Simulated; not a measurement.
Results at the PBE0-D4/def2-TZVP geometry: HOMO energy (PBE0/def2-TZVPP) -7.57 eV; HOMO energy (B3LYP/def2-TZVPP) -7.37 eV; LUMO energy (PBE0/def2-TZVPP) 1.50 eV.

Problem. Which molecule gave them?
A. `C1OCOCO1`
B. `c1cn[nH]c1`
C. `Cc1ccc[nH]1`
D. `Fc1ccc[se]1`

Solution. A. The others give `c1cn[nH]c1`: -7.23, -7.01, 0.48; `Fc1ccc[se]1`: -6.77, -6.55, -0.58; `Cc1ccc[nH]1`: -5.81, -5.61, 1.08.

B3LYP here is the variant with VWN-RPA as its local correlation; programs differ in this.

Wall-clock times of runs on species here: PBE0-D4/def2-TZVP vibrational analysis (3 runs), 79 s to 3.8 min each. They ran on 4 threads of various Intel Xeon processors. Shared hosts; development build.
